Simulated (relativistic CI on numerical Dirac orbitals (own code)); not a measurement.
**Calculated levels, Cf³⁹⁺**

These numbers are calculated, not measured: Dirac-Coulomb-Breit CI, orbitals from a KLI potential per configuration, model QED (radiative potential, 1s self-energy scaled to tabulated hydrogen-like ionisation energies), unscaled Slater integrals (own radial code, finite nucleus).

Configurations in the expansion (outside the closed core [Ar] 3d10): 4s²4p⁶4d¹⁰4f¹³, 4s²4p⁶4d⁹4f¹⁴, 4s²4p⁶4d¹⁰4f¹²5s, 4s²4p⁶4d¹⁰4f¹¹5s², 4s²4p⁶4d¹⁰4f¹²5p, 4s²4p⁶4d¹⁰4f¹¹5s5p, 4s²4p⁵4d¹⁰4f¹⁴, 4s²4p⁶4d¹⁰4f¹²5d, 4s²4p⁶4d¹⁰4f¹¹5p², 4s²4p⁶4d¹⁰4f¹¹5s5d, 4s²4p⁶4d⁹4f¹³5s, 4s²4p⁶4d⁹4f¹²5s², 4s4p⁶4d¹⁰4f¹⁴, 4s²4p⁶4d¹⁰4f¹¹5p5d, 4s²4p⁶4d¹⁰4f¹²5f, 4s²4p⁶4d⁸4f¹⁴5s, 4s²4p⁶4d⁹4f¹²5s5p, 4s²4p⁶4d⁹4f¹³5p, 4s²4p⁶4d¹⁰4f¹²6s, 4s²4p⁶4d¹⁰4f¹¹5d², 4s²4p⁶4d¹⁰4f¹²5g, 4s²4p⁶4d⁸4f¹⁴5p, 4s²4p⁶4d⁹4f¹²5p², 4s²4p⁶4d¹⁰4f¹²6p, 4s²4p⁶4d⁸4f¹³5s², 4s²4p⁶4d⁹4f¹³5d, 4s²4p⁵4d¹⁰4f¹²5s², 4s²4p⁶4d¹⁰4f¹²6d, 4s²4p⁶4d⁸4f¹⁴5d, 4s²4p⁵4d¹⁰4f¹³5s, 4s²4p⁵4d⁹4f¹⁴5s, 4s²4p⁶4d¹⁰4f¹²7s, 4s²4p⁶4d⁹4f¹³6s. Levels of other configurations are missing.

The lowest level is 4s²4p⁶4d¹⁰4f¹³ ²F°7/2, with 100 % of that term; Hund's rules for 4s²4p⁶4d¹⁰4f¹³ give ²F° with J = 7/2, in agreement.

```
No.     Configuration  Term     J   E (eV)    %  Landé g  Lifetime (s)         jj configuration (%)
  1    4s²4p⁶4d¹⁰4f¹³   ²F°   7/2    0.000  100    1.137                              4f7/2^7 (100)
  2    4s²4p⁶4d¹⁰4f¹³   ²F°   5/2   17.182  100    0.850      2.45e-05        4f5/2^5 4f7/2^8 (100)
  3  4s²4p⁶4d¹⁰4f¹²5s    ⁴H  13/2  249.934   95    1.217                            4f7/2^6 5s (97)
  4  4s²4p⁶4d¹⁰4f¹²5s    ²H  11/2  251.679   61    1.088                            4f7/2^6 5s (97)
  5  4s²4p⁶4d¹⁰4f¹²5s    ⁴F   9/2  251.938   63    1.239      2.80e-07             4f7/2^6 5s (100)
  6  4s²4p⁶4d¹⁰4f¹²5s    ²F   7/2  253.038   39    1.033      8.13e-08              4f7/2^6 5s (99)
  7  4s²4p⁶4d¹⁰4f¹²5s    ²D   5/2  258.627   52    1.251      1.88e-07              4f7/2^6 5s (98)
  8  4s²4p⁶4d¹⁰4f¹²5s    ²D   3/2  258.849   53    0.824      5.51e-07              4f7/2^6 5s (95)
  9  4s²4p⁶4d¹⁰4f¹²5s    ⁴H   9/2  267.158   74    0.967      1.20e-05      4f5/2^5 4f7/2^7 5s (99)
 10  4s²4p⁶4d¹⁰4f¹²5s    ⁴H  11/2  267.210   66    1.112      1.60e-05      4f5/2^5 4f7/2^7 5s (99)
 11  4s²4p⁶4d¹⁰4f¹²5s    ⁴P   1/2  268.861   49    2.129                            4f7/2^6 5s (95)
 12  4s²4p⁶4d¹⁰4f¹²5s    ⁴F   7/2  268.870   62    1.062      3.91e-07      4f5/2^5 4f7/2^7 5s (99)
 13  4s²4p⁶4d¹⁰4f¹²5s    ²G   9/2  269.439   38    1.110      7.44e-06     4f5/2^5 4f7/2^7 5s (100)
 14  4s²4p⁶4d¹⁰4f¹²5s    ⁴F   5/2  270.062   64    0.975      3.16e-07      4f5/2^5 4f7/2^7 5s (99)
 15  4s²4p⁶4d¹⁰4f¹²5s    ²F   7/2  270.358   57    1.066      1.91e-07      4f5/2^5 4f7/2^7 5s (99)
 16  4s²4p⁶4d¹⁰4f¹²5s    ⁴P   5/2  275.436   56    1.288      5.58e-07      4f5/2^5 4f7/2^7 5s (96)
 17  4s²4p⁶4d¹⁰4f¹²5s    ⁴F   3/2  275.798   40    1.060      1.52e-06      4f5/2^5 4f7/2^7 5s (90)
 18  4s²4p⁶4d¹⁰4f¹²5s    ²I  13/2  277.280   95    1.079                    4f5/2^5 4f7/2^7 5s (97)
 19  4s²4p⁶4d¹⁰4f¹²5s    ²I  11/2  277.379   94    0.927                    4f5/2^5 4f7/2^7 5s (98)
 20  4s²4p⁶4d¹⁰4f¹²5s    ⁴P   3/2  279.204   66    1.568                    4f5/2^5 4f7/2^7 5s (98)
 21  4s²4p⁶4d¹⁰4f¹²5s    ²P   1/2  280.479   71    1.233                    4f5/2^5 4f7/2^7 5s (99)
 22  4s²4p⁶4d¹⁰4f¹²5s    ⁴H   7/2  284.958   65    0.749      2.08e-07      4f5/2^4 4f7/2^8 5s (99)
 23  4s²4p⁶4d¹⁰4f¹²5s    ²H   9/2  286.064   48    0.982      3.35e-06      4f5/2^4 4f7/2^8 5s (99)
 24  4s²4p⁶4d¹⁰4f¹²5s    ²D   3/2  291.209   46    0.789      3.64e-06      4f5/2^4 4f7/2^8 5s (93)
 25  4s²4p⁶4d¹⁰4f¹²5s    ²D   5/2  291.333   45    1.148      2.13e-06      4f5/2^4 4f7/2^8 5s (97)
 26  4s²4p⁶4d¹⁰4f¹²5s    ²S   1/2  304.987   63    1.959                    4f5/2^4 4f7/2^8 5s (95)
 27  4s²4p⁶4d¹⁰4f¹²5p   ⁴G°  11/2  332.261   58    1.192      1.90e-11           4f7/2^6 5p1/2 (98)
 28  4s²4p⁶4d¹⁰4f¹²5p   ²I°  13/2  333.386   44    1.112      1.84e-11           4f7/2^6 5p1/2 (98)
 29  4s²4p⁶4d¹⁰4f¹²5p   ²F°   7/2  334.189   32    1.190      1.89e-11          4f7/2^6 5p1/2 (100)
 30  4s²4p⁶4d¹⁰4f¹²5p   ²G°   9/2  334.963   36    1.085      1.84e-11          4f7/2^6 5p1/2 (100)
 31  4s²4p⁶4d¹⁰4f¹²5p   ²D°   3/2  340.639   38    1.112      1.89e-11           4f7/2^6 5p1/2 (97)
 32  4s²4p⁶4d¹⁰4f¹²5p   ²F°   5/2  341.059   46    0.971      1.85e-11           4f7/2^6 5p1/2 (97)
 33  4s²4p⁶4d¹⁰4f¹²5p   ⁴I°  11/2  349.459   52    0.991      1.85e-11  4f5/2^5 4f7/2^7 5p1/2 (100)
 34  4s²4p⁶4d¹⁰4f¹²5p   ⁴G°   9/2  349.600   33    1.045      1.86e-11  4f5/2^5 4f7/2^7 5p1/2 (100)
 35  4s²4p⁶4d¹⁰4f¹²5p   ²P°   1/2  350.999   51    0.666      1.87e-11           4f7/2^6 5p1/2 (95)
 36  4s²4p⁶4d¹⁰4f¹²5p   ⁴G°   7/2  351.205   30    1.029      1.88e-11  4f5/2^5 4f7/2^7 5p1/2 (100)
 37  4s²4p⁶4d¹⁰4f¹²5p   ²H°   9/2  352.023   34    1.005      1.81e-11   4f5/2^5 4f7/2^7 5p1/2 (99)
 38  4s²4p⁶4d¹⁰4f¹²5p   ⁴F°   5/2  352.108   40    1.120      1.86e-11  4f5/2^5 4f7/2^7 5p1/2 (100)
 39  4s²4p⁶4d¹⁰4f¹²5p   ²F°   7/2  353.089   31    1.060      1.79e-11  4f5/2^5 4f7/2^7 5p1/2 (100)
 40  4s²4p⁶4d¹⁰4f¹²5p   ⁴P°   3/2  357.473   27    1.208      1.87e-11   4f5/2^5 4f7/2^7 5p1/2 (94)
 41  4s²4p⁶4d¹⁰4f¹²5p   ²D°   5/2  358.327   27    1.061      1.81e-11   4f5/2^5 4f7/2^7 5p1/2 (93)
 42  4s²4p⁶4d¹⁰4f¹²5p   ²K°  13/2  359.435   70    0.973      1.85e-11   4f5/2^5 4f7/2^7 5p1/2 (98)
 43  4s²4p⁶4d¹⁰4f¹²5p   ²H°  11/2  360.043   62    1.035      1.83e-11   4f5/2^5 4f7/2^7 5p1/2 (98)
 44  4s²4p⁶4d¹⁰4f¹²5p   ⁴P°   1/2  360.822   53    1.794      1.89e-11  4f5/2^5 4f7/2^7 5p1/2 (100)
 45  4s²4p⁶4d¹⁰4f¹²5p   ⁴D°   3/2  362.537   47    1.250      1.80e-11   4f5/2^5 4f7/2^7 5p1/2 (99)
 46  4s²4p⁶4d¹⁰4f¹²5p   ⁴I°   9/2  367.343   49    0.841      1.85e-11   4f5/2^4 4f7/2^8 5p1/2 (99)
 47  4s²4p⁶4d¹⁰4f¹²5p   ²G°   7/2  369.467   41    0.890      1.76e-11   4f5/2^4 4f7/2^8 5p1/2 (99)
 48  4s²4p⁶4d¹⁰4f¹²5p   ²F°   5/2  373.542   44    0.904      1.83e-11   4f5/2^4 4f7/2^8 5p1/2 (95)
 49  4s²4p⁶4d¹⁰4f¹²5p   ²D°   3/2  374.681   40    1.005      1.77e-11   4f5/2^4 4f7/2^8 5p1/2 (96)
 50  4s²4p⁶4d¹⁰4f¹²5p   ²P°   1/2  387.624   71    0.660      1.81e-11   4f5/2^4 4f7/2^8 5p1/2 (95)
 51     4s²4p⁶4d⁹4f¹⁴    ²D   5/2  406.143  100    1.193      3.17e-13                4d5/2^5 (100)
 52  4s²4p⁶4d¹⁰4f¹²5p   ⁴I°  15/2  450.280   94    1.187      1.24e-12           4f7/2^6 5p3/2 (98)
 53  4s²4p⁶4d¹⁰4f¹²5p   ²G°   9/2  451.518   62    1.114      1.33e-12           4f7/2^6 5p3/2 (97)
 54  4s²4p⁶4d¹⁰4f¹²5p   ⁴G°  11/2  451.634   47    1.168      1.28e-12           4f7/2^6 5p3/2 (98)
 55  4s²4p⁶4d¹⁰4f¹²5p   ²G°   9/2  453.451   45    1.170      1.26e-12           4f7/2^6 5p3/2 (99)
 56  4s²4p⁶4d¹⁰4f¹²5p   ⁴H°  13/2  453.705   66    1.172      1.21e-12           4f7/2^6 5p3/2 (97)
 57  4s²4p⁶4d¹⁰4f¹²5p   ²F°   7/2  453.775   48    1.147      1.30e-12           4f7/2^6 5p3/2 (99)
 58  4s²4p⁶4d¹⁰4f¹²5p   ²F°   5/2  454.314   41    1.028      1.29e-12           4f7/2^6 5p3/2 (99)
 59  4s²4p⁶4d¹⁰4f¹²5p   ⁴G°  11/2  455.286   46    1.164      1.20e-12           4f7/2^6 5p3/2 (98)
 60  4s²4p⁶4d¹⁰4f¹²5p   ²D°   5/2  458.776   49    1.157      1.28e-12           4f7/2^6 5p3/2 (97)
 61  4s²4p⁶4d¹⁰4f¹²5p   ²P°   3/2  459.945   43    1.126      1.29e-12           4f7/2^6 5p3/2 (95)
 62  4s²4p⁶4d¹⁰4f¹²5p   ²F°   7/2  461.638   51    1.161      1.19e-12           4f7/2^6 5p3/2 (96)
 63  4s²4p⁶4d¹⁰4f¹²5p   ²P°   1/2  462.368   58    0.706      1.22e-12           4f7/2^6 5p3/2 (95)
 64  4s²4p⁶4d¹⁰4f¹²5p   ⁴G°   7/2  466.688   57    1.000      1.34e-12   4f5/2^5 4f7/2^7 5p3/2 (99)
 65  4s²4p⁶4d¹⁰4f¹²5p   ⁴I°  13/2  467.452   69    1.097      1.24e-12  4f5/2^5 4f7/2^7 5p3/2 (100)
 66  4s²4p⁶4d¹⁰4f¹²5p   ⁴G°   9/2  468.190   41    1.059      1.28e-12   4f5/2^5 4f7/2^7 5p3/2 (99)
 67     4s²4p⁶4d⁹4f¹⁴    ²D   3/2  469.012  100    0.792      2.37e-13        4d3/2^3 4d5/2^6 (100)
 68  4s²4p⁶4d¹⁰4f¹²5p   ⁴H°  11/2  469.917   38    1.102      1.22e-12   4f5/2^5 4f7/2^7 5p3/2 (99)
 69  4s²4p⁶4d¹⁰4f¹²5p   ⁴G°   5/2  470.222   28    1.011      1.30e-12   4f5/2^5 4f7/2^7 5p3/2 (96)
 70  4s²4p⁶4d¹⁰4f¹²5p   ²I°  11/2  470.566   36    1.073      1.22e-12   4f5/2^5 4f7/2^7 5p3/2 (99)
```

Energies count from the lowest computed level; ° marks odd parity; lifetimes are radiative, by E1, M1, E2, M2 decay to levels of this space only; some are left blank where a channel outside the calculation adds to the decay or the decay crosses a small, uncertain gap. Filled j subshells are mostly left out of the jj labels.

The mean weight of the leading LS term, summed over parents, in these 70 levels is 55 %, and that of the leading jj configuration (from the same eigenvectors) 98 %, so jj coupling describes them better and the LS labels are nominal.

At this charge energies of transitions that change n are usually good to better than 1 %, and those within a shell (Δn = 0) to a few per cent.

LS names give the leading component of a level, which can be under half, so a name can repeat, a term be missing and a line seem to break the LS rules.

The run behind this took 13 s of wall time on one thread (processor not recorded).
